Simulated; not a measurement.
`[F][AlH][SiH2][SiH2][AlH2]` + `BC` → `CB[SiH2][SiH2][AlH2]` + `[F][AlH2]`  (formal exchange of groups at the Si–Al bond)

Calculated with an electronic-structure code (gas phase, PBE0-D4/def2-TZVP geometries, no zero-point term in ΔE). CCSD(T)/CBS adds triple-zeta CCSD(T) − MP2 to the extrapolated MP2 energy (def2 sets, frozen cores). This one scheme is used for every species. Functionals use def2-TZVPP. B3LYP here is the variant with VWN-RPA as its local correlation; programs differ in this. Each species was taken in one conformer, which may not be the lowest. Close contacts that the SMILES don't draw, and that count in the energies: Al···F 1.96 Å in `[F][AlH][SiH2][SiH2][AlH2]`.

CCSD(T)/CBS gives +18.5 kcal/mol.

Problem. Another level gave +18.7 kcal/mol. Which?
A. revPBE-D4/def2-TZVPP
B. B3LYP/def2-TZVPP
C. r2SCAN0/def2-TZVPP
D. B3LYP-D4/def2-TZVPP

Solution. B. B3LYP 18.7, revPBE-D4 15.8, B3LYP-D4 17.7, r2SCAN0 19.8 kcal/mol.

Problem. What do rigid-rotor, harmonic-oscillator terms from PBE0-D4/def2-TZVP frequencies (298.15 K, 1 bar) make of the CCSD(T)/CBS value? (Estimate.)

Solution. The calculation gave: ΔZPE = -1.2 kcal/mol, ΔH = +17.3 kcal/mol, ΔS = 5 J/(mol·K), ΔG = +17.0 kcal/mol.

Largest T1 diagnostic among the species: 0.014.

From PBE to PBE0 (25 % exact exchange), in def2-TZVPP and without D4, ΔE moves by +0.9 kcal/mol. The D4 term adds −1.0 kcal/mol with B3LYP and −0.6 kcal/mol with PBE0; it sums over pairs of atoms, weighted by their polarisabilities, and B3LYP, whose exchange is more repulsive, gets the larger term.

CCSD(T)/CBS has its own doubt, a few kJ/mol and more with outer-core shells, so smaller differences from it don't rank the levels.

Wall times of runs on species here (4 to 15 atoms): revPBE-D4/def2-TZVPP single point (4 runs), 0.3 to 3.5 s each; PBE0-D4/def2-TZVPP single point (4 runs), 0.3 to 6 s each; PBE0-D4/def2-TZVP relaxation (4 runs), 1.4 s to 1.9 min each; PBE0-D4/def2-TZVP vibrational analysis (4 runs), 3 s to 5.3 min each. They ran on 2 to 4 threads of Arm Neoverse V1 or Arm Neoverse V2 (where recorded). Some hosts were shared with other jobs. The program was a development build.
